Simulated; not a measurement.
Es70+, 29 electrons, occupied as [Ar] 3d10 4s1 (the NIST ground configuration).

Calculated with a radial shooting solver on a logarithmic mesh with Libxc functionals: scalar-relativistic Kohn-Sham, SCAN, spin-polarised, spherical densities, finite nucleus; open shells are filled with parallel spins first (spin-orbit coupling, left out, can overturn this in heavy ions); meta-GGA in the generalised Kohn-Sham scheme; Fermi nuclear charge, rms radius 5.85 fm (estimated from 0.836 A^(1/3) + 0.57 fm).

Energy parts (hartree):
part                       energy
total                 -29187.6163
kinetic                36333.6427
electron-nucleus      -69290.8169
Hartree                 4124.7928
exchange-correlation    -355.2349

Orbitals (lengths in bohr, moments of r in powers of bohr; r(90%) holds 90 % of the orbital's charge):
orbital,occ.,eigenvalue (hartree),<r^4>,<1/r>,r(90%)
1s up,1,-5288.812,1.311e-07,140.9,0.0228
1s down,1,-5288.696,1.311e-07,140.9,0.0228
2s up,1,-1157.655,0.00001708,33.37,0.0800
2s down,1,-1157.599,0.00001707,33.37,0.0800
2p up,3,-968.0018,0.00001679,26.63,0.0796
2p down,3,-967.9345,0.00001679,26.63,0.0796
3s up,1,-418.1224,0.0005547,12.45,0.190
3s down,1,-418.0446,0.0005539,12.44,0.190
3p up,3,-365.3084,0.0006779,10.60,0.201
3p down,3,-365.2168,0.0006755,10.60,0.200
3d up,5,-326.5128,0.0005063,9.731,0.187
3d down,5,-326.4047,0.0005043,9.734,0.187
4s up,1,-208.7857,0.007371,6.130,0.360

The highest occupied level is 4s up at -5681.3 eV. Spin moment in Bohr magnetons: 1. Summed over all electrons, <r^2> = 0.4343 bohr^2, which gives a Langevin (diamagnetic) susceptibility term of -0.344 x 10^-6 cm^3/mol.

Empty levels of this run are not shown, since the potential may be unsettled where no density lies.

Timing: the run behind this took 3.7 s of wall time on one thread (processor not recorded).
